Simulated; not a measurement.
The numbers below are computed, except where a source is named.
Ds, configuration [Hg] 5f14 6p5 6d9 7s2 (a chosen configuration; the ground configuration is not known). Level of theory: Dirac Kohn-Sham, exchange-only B88, spin-unpolarised, spherical densities, point nucleus; open shells are shared between the two j in proportion to 2j + 1 (a radial shooting solver on a logarithmic mesh with Libxc functionals).

Spin-orbit splittings of the eigenvalues, e(l+1/2) - e(l-1/2), with zeta = 2 splitting/(2l+1) and mean radii in bohr:

[
 {"shell": "2p", "occ.": "6", "splitting (eV)": "9836", "zeta (eV)": "6557", "<r> j=l-1/2": "0.03247", "<r> j=l+1/2": "0.04556"},
 {"shell": "3p", "occ.": "6", "splitting (eV)": "2369", "zeta (eV)": "1580", "<r> j=l-1/2": "0.1020", "<r> j=l+1/2": "0.1253"},
 {"shell": "3d", "occ.": "10", "splitting (eV)": "411.7", "zeta (eV)": "164.7", "<r> j=l-1/2": "0.1069", "<r> j=l+1/2": "0.1133"},
 {"shell": "4p", "occ.": "6", "splitting (eV)": "669.8", "zeta (eV)": "446.6", "<r> j=l-1/2": "0.2322", "<r> j=l+1/2": "0.2751"},
 {"shell": "4d", "occ.": "10", "splitting (eV)": "109.6", "zeta (eV)": "43.83", "<r> j=l-1/2": "0.2667", "<r> j=l+1/2": "0.2782"},
 {"shell": "4f", "occ.": "14", "splitting (eV)": "31.98", "zeta (eV)": "9.137", "<r> j=l-1/2": "0.2577", "<r> j=l+1/2": "0.2631"},
 {"shell": "5p", "occ.": "6", "splitting (eV)": "188.7", "zeta (eV)": "125.8", "<r> j=l-1/2": "0.4786", "<r> j=l+1/2": "0.5640"},
 {"shell": "5d", "occ.": "10", "splitting (eV)": "26.83", "zeta (eV)": "10.73", "<r> j=l-1/2": "0.5996", "<r> j=l+1/2": "0.6256"},
 {"shell": "5f", "occ.": "14", "splitting (eV)": "5.381", "zeta (eV)": "1.537", "<r> j=l-1/2": "0.7427", "<r> j=l+1/2": "0.7610"},
 {"shell": "6p", "occ.": "5", "splitting (eV)": "37.43", "zeta (eV)": "24.95", "<r> j=l-1/2": "1.046", "<r> j=l+1/2": "1.286"},
 {"shell": "6d", "occ.": "9", "splitting (eV)": "2.638", "zeta (eV)": "1.055", "<r> j=l-1/2": "1.775", "<r> j=l+1/2": "1.948"}
]

The run behind this needed 0.16 s (wall time) on one thread (processor not recorded).
